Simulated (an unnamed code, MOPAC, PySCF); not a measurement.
Noncovalent pair: HF (SMILES F) (first 2 atoms) with CHF3 (SMILES FC(F)F); geometry from B3LYP-D3(BJ)/def2-TZVP, rigid monomers moved along the line of their centres of mass till H2···F3 is 1.83 Å.
(charge 0, multiplicity 1):
```xyz
7

F      0.2502     0.2326    -0.1442
H     -0.0247     0.9142     0.4229
F     -0.1677     1.1236     2.2358
C      0.2165    -0.0516     2.8006
F     -0.8233    -0.5347     3.4839
F      1.2103     0.2111     3.6520
H      0.5347    -0.7448     2.0234
```

Monomers are frozen at their geometry in the pair; levels with a basis set take the counterpoise correction. Rows marked so take none.

Rows in 3-21G carry no dispersion term and start afresh at each structure. The state that PM3, PM6 reach isn't checked.

Programs: unnamed code (Gaussian basis) for Hartree–Fock, density functionals and correlated methods; MOPAC for PM3, PM6 (differences of heats of formation); PySCF for 3-21G rows. Each number belongs to the level named beside it.

Problem. One of these levels gives -502.5 meV for the interaction energy. Name it.
A) B3LYP/3-21G (no counterpoise)
B) PM6
C) PM3
D) HF/aug-cc-pVDZ

Solution. A, B3LYP/3-21G (no counterpoise). The others give -123.8 (PM3), 238.9 (PM6), -37.1 (HF/aug-cc-pVDZ)

The unnamed code is a quantum-chemistry and plane-wave program.
